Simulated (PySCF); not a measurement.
Here is a job for PySCF on the radical C4H9Se, with its atoms displaced from the relaxed geometry.
```python
from pyscf import gto, scf, dft

mol = gto.M(
    atom='''
C     2.146385    0.509540    1.307565
C     1.063813    0.665368    0.803901
Se    0.152815   -0.562978   -0.381033
C    -1.466998    0.341513   -0.692671
C    -2.307738    0.254413    0.704321
H     2.208950    1.095006    2.256767
H     2.313557   -0.661596    1.430195
H     3.153212    0.993959    0.842740
H     0.670703    1.772514    0.459996
H    -2.110332   -0.317814   -1.464669
H    -1.534007    1.286618   -1.213195
H    -1.760251    0.869097    1.432321
H    -3.310783    0.816374    0.518703
H    -2.331104   -0.644351    0.880478
''',
    basis='sto-3g',
    charge=0,
    spin=1,
    verbose=4,
)

mf = dft.UKS(mol)
mf.xc = 'pbe'
mf.kernel()
g = mf.nuc_grad_method()
grad = g.kernel()
```

Task: What number of basis functions does PBE/STO-3G, gradient (PySCF) give?

Result: 47

Task: What Mulliken (on the basis functions themselves) charges in atom order does PBE/STO-3G, gradient give?

Result: C1 -0.24, C2 -0.15, Se3 0.13, C4 -0.22, C5 -0.27, H6 0.10, H7 0.09, H8 0.07, H9 0.04, H10 0.07, H11 0.09, H12 0.09, H13 0.07, H14 0.12

Task: What dipole moment does PBE/STO-3G, gradient give?

Result: 1.03 D

Task: Estimate the nuclear repulsion energy that PBE/STO-3G, gradient returns for this input.

Result: 351.4143 Eh

Task: Give the total energy at the level PBE/STO-3G, gradient.

Result: -2529.9512 Eh

Task: What HOMO energy does PBE/STO-3G, gradient give?

Result: -1.01 eV

These values belong to the state on which the SCF converged, which isn't shown to be the lowest.
